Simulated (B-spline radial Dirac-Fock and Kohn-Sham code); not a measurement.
How the levels of darmstadtium move as electrons are removed

Model: relaxed Dirac-Fock hole states (ΔSCF) with Breit and QED corrections and a finite nucleus. Program: an atomic code on a B-spline grid. Each ion is free and in its tabulated ground configuration. The model has no electron correlation.

Reference: Ds⁶⁷⁺, [Kr] 4d7, with 1s 185800.3 eV, 2s 40914.9 eV, 2p1/2 39845.5 eV, 3d5/2 9837.5 eV, 4s 6380.6 eV. Shifts from it, in eV (a dash: the subshell is empty, belongs to an open shell averaged over j, or its hole state is left out as unreliable):

```tsv
ion	configuration	1s	2s	2p1/2	3d5/2	4s
Ds⁶⁸⁺	[Kr] 4d6	+135.9	+133.8	+134.9	+119.1	+96.3
Ds⁶⁹⁺	[Kr] 4d5	+273.0	+268.7	+271.1	+239.0	+193.2
Ds⁷⁰⁺	[Kr] 4d4	+411.4	+404.9	+408.5	+359.8	+290.7
Ds⁷¹⁺	[Kr] 4d3	+551.0	+542.2	+547.0	+481.6	+388.8
Ds⁷²⁺	[Kr] 4d2	+691.8	+680.7	+686.8	+604.2	+487.4
Ds⁷³⁺	[Kr] 4d1	+834.0	+820.3	+827.8	+727.7	+586.6
Ds⁷⁴⁺	[Ar] 3d10 4s2 4p6	+977.4	+961.2	+970.0	+852.1	+686.4
Ds⁷⁵⁺	[Ar] 3d10 4s2 4p5	+1140.4	+1105.9	+1117.5	+977.6	+781.0
Ds⁷⁶⁺	[Ar] 3d10 4s2 4p4	+1304.8	+1251.6	+1266.0	+1103.8	+876.1
Ds⁷⁷⁺	[Ar] 3d10 4s2 4p3	+1470.4	+1398.2	–	+1230.8	+971.7
```

Values without a named source are computed, but for edge energies of neutral atoms, which are taken from tables.
